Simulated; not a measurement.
Values are calculated unless marked as measured or tabulated.
All-electron atom: the francium ion Fr+ in [Rn] (the NIST ground configuration). Level of theory: scalar-relativistic Kohn-Sham, r2SCAN, spin-polarised, spherical densities, finite nucleus; meta-GGA in the generalised Kohn-Sham scheme; Fermi nuclear charge, rms radius 5.6951 fm (a radial shooting solver on a logarithmic mesh with Libxc functionals).

Normalised radial functions P(r) = r R(r), r in bohr:

r,5d,6s,6p
0.0007735,0.0000,0.0412,0.0009
0.0009005,0.0000,0.0457,0.0012
0.001048,0.0000,0.0506,0.0015
0.00122,0.0000,0.0559,0.0020
0.001409,0.0000,0.0613,0.0025
0.001641,0.0001,0.0672,0.0032
0.00191,0.0001,0.0734,0.0041
0.002206,0.0001,0.0793,0.0051
0.002568,0.0002,0.0856,0.0065
0.00299,0.0003,0.0917,0.0083
0.003481,0.0005,0.0973,0.0105
0.00402,0.0007,0.1019,0.0132
0.004679,0.0011,0.1056,0.0167
0.005448,0.0016,0.1074,0.0210
0.006291,0.0023,0.1070,0.0261
0.007324,0.0034,0.1037,0.0325
0.008527,0.0051,0.0965,0.0402
0.009926,0.0075,0.0848,0.0494
0.01146,0.0108,0.0689,0.0595
0.01335,0.0158,0.0466,0.0714
0.01554,0.0229,0.0186,0.0844
0.01794,0.0323,-0.0127,0.0971
0.02089,0.0459,-0.0493,0.1102
0.02432,0.0645,-0.0871,0.1213
0.02831,0.0893,-0.1222,0.1285
0.03269,0.1196,-0.1483,0.1295
0.03806,0.1594,-0.1626,0.1218
0.04431,0.2073,-0.1570,0.1024
0.05117,0.2587,-0.1291,0.0716
0.05957,0.3157,-0.0742,0.0259
0.06935,0.3687,0.0030,-0.0304
0.08074,0.4077,0.0917,-0.0906
0.09324,0.4197,0.1694,-0.1415
0.1085,0.3920,0.2225,-0.1754
0.1264,0.3107,0.2236,-0.1754
0.1459,0.1792,0.1642,-0.1355
0.1699,-0.0101,0.0420,-0.0519
0.1978,-0.2277,-0.1137,0.0600
0.2303,-0.4328,-0.2543,0.1714
0.2659,-0.5692,-0.3226,0.2430
0.3096,-0.6048,-0.2859,0.2503
0.3604,-0.4989,-0.1319,0.1723
0.4162,-0.2693,0.0863,0.0303
0.4845,0.0740,0.3185,-0.1526
0.5641,0.4577,0.4656,-0.3129
0.6567,0.8033,0.4598,-0.3923
0.7584,1.0326,0.2975,-0.3592
0.8829,1.1332,-0.0011,-0.2072
1.028,1.0885,-0.3490,0.0325
1.187,0.9428,-0.6393,0.2893
1.382,0.7312,-0.8375,0.5347
1.609,0.5126,-0.8952,0.7061
1.873,0.3251,-0.8249,0.7779
2.163,0.1912,-0.6785,0.7556
2.518,0.0974,-0.4908,0.6573
2.931,0.0437,-0.3147,0.5146
3.385,0.0179,-0.1838,0.3697
3.941,0.0060,-0.0908,0.2331
4.588,0.0016,-0.0378,0.1298
5.341,0.0003,-0.0129,0.0630
6.168,0.0001,-0.0038,0.0276
7.181,0.0000,-0.0008,0.0098

5d: eigenvalue -64.152 eV, 2 radial nodes at r = 0.169, 0.470 bohr, <r> = 1.03 bohr, 90 % of the charge inside 1.52 bohr. 6s: eigenvalue -34.470 eV, 5 radial nodes at r = 0.0170, 0.0690, 0.177, 0.394, 0.882 bohr, <r> = 1.77 bohr, 90 % of the charge inside 2.55 bohr. 6p: eigenvalue -17.816 eV, 4 radial nodes at r = 0.0641, 0.183, 0.427, 1.01 bohr, <r> = 2.23 bohr, 90 % of the charge inside 3.25 bohr.

Timing: the calculation behind this took 0.25 s of wall time on one thread (processor not recorded).
